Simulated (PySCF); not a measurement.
**AtF, PBE: how much the basis matters**

PySCF, UKS reference; singlet, unpaired electrons none; De to At + F without counterpoise correction.

| basis | relativity | functions | Re (Å) | ωe (cm⁻¹) | De (eV) | μ (D) |
| --- | --- | --- | --- | --- | --- | --- |
| cc-pVDZ-PP/cc-pVDZ | scalar-relativistic core potentials | 37 | 2.071 | 550 | 2.99 | -2.59 |
| def2-SVP | scalar-relativistic core potentials | 40 | 2.065 | 554 | 3.07 | -2.58 |
| aug-cc-pVDZ-PP/aug-cc-pVDZ | scalar-relativistic core potentials | 55 | 2.063 | 548 | 3.24 | -2.49 |
| def2-SVPD | scalar-relativistic core potentials | 58 | 2.073 | 547 | 3.24 | -2.60 |
| def2-TZVPP | scalar-relativistic core potentials | 81 | 2.031 | 553 | 3.30 | -2.46 |

Q: How does each smaller set differ from the one with most functions, def2-TZVPP?

A: cc-pVDZ-PP/cc-pVDZ: +4.0 pm, -0.5 % in ωe, -0.31 eV in De; def2-SVP: +3.4 pm, +0.2 % in ωe, -0.23 eV in De; aug-cc-pVDZ-PP/aug-cc-pVDZ: +3.2 pm, -0.9 % in ωe, -0.06 eV in De; def2-SVPD: +4.2 pm, -1.1 % in ωe, -0.06 eV in De. All at PBE; the set with most functions is neither the basis-set limit nor always the best.

A positive dipole means At(−)F(+). These are scalar-relativistic numbers at best; spin–orbit coupling would shift them, the dissociation energy most.
